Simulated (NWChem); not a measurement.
Species: AlH2SCl2F; SMILES of its parts S.[F][Al]([Cl])[Cl]

```xyz
7

Al     0.1944    -0.2548     0.3942
F     -0.0017     0.0247     2.0238
Cl     1.9910     0.4372    -0.4653
Cl    -0.7216    -1.9473    -0.4493
S     -1.3839     1.5080    -0.3916
H     -0.6200     2.5637    -0.0255
H     -0.9472     1.5433    -1.6716
```
Atoms are numbered in this order, from 1.

All runs: NWChem. Structure relaxed at the PBE0/def2-SVP level. GIAO values for the isolated, static molecule; σ is the absolute isotropic shielding, δ = σ(reference) − σ with the isolated reference molecule computed at the same levels (19F: trichlorofluoromethane, 1H: tetramethylsilane).

Question: Predict the results for LDA (Slater exchange, VWN5)/pcSseg-1. Quantities: σ Al1 (ppm); δ F2 (ppm); σ Cl3 (ppm); σ Cl4 (ppm); σ S5 (ppm); δ H6 (ppm); δ H7 (ppm).

Answer: The σ Al1 (ppm) is 440.0 and the δ F2 (ppm) is -155.1. The σ Cl3 (ppm) is 885.8, the σ Cl4 (ppm) comes out as 902.0 and the σ S5 (ppm) comes out as 627.5. The δ H6 (ppm) is 2.87. The δ H7 (ppm) is 2.70.
